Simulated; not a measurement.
Species: Rb4+. Configuration: [Ar] 3d10 4p3 4d2 (not the ground configuration).

Calculated with a radial shooting solver on a logarithmic mesh with Libxc functionals: scalar-relativistic Kohn-Sham, Wu-Cohen GGA, spin-unpolarised, spherical densities, point nucleus.

Energy parts (eV):
part                       energy
total                  -80893.479
kinetic                 82850.916
electron-nucleus      -193045.944
Hartree                 31971.907
exchange-correlation    -2670.358

Orbitals (lengths in bohr, moments of r in powers of bohr; <r^-3> diverges for s and p1/2):
| orbital | occ. | eigenvalue (eV) | <r^-3> |
|---|---|---|---|
| 1s | 2 | -15095.26 | - |
| 2s | 2 | -2069.891 | - |
| 2p | 6 | -1842.758 | 1645 |
| 3s | 2 | -358.9450 | - |
| 3p | 6 | -285.9610 | 250.5 |
| 3d | 10 | -164.9497 | 31.23 |
| 4p | 3 | -65.1985 | 34.93 |
| 4d | 2 | -38.6589 | 3.098 |

The highest occupied level is 4d at -38.659 eV. The density falls to 0.001 e/bohr^3 at r = 3.42 bohr.

The run behind this took 0.1 s on one thread (processor not recorded).
